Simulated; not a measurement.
The gradient vanishes at this geometry of CHCl.

```xyz
3

Cl     1.3441    -0.0895    -0.0102
C     -0.2372     0.3677     0.0151
H     -1.1069    -0.2782    -0.0047
```
Charge 0, spin multiplicity 3.

Problem. Minimum or saddle, according to PBE0/def2-TZVP, unrestricted as run?

Solution. Minimum. Modes (cm⁻¹): 915, 953, 3212. At this level the state lies 0.061 eV above the end found at multiplicity 1, a broken-symmetry solution with <S²> = 0.50, not a pure singlet. For the triplet, <S²> = 2.01.
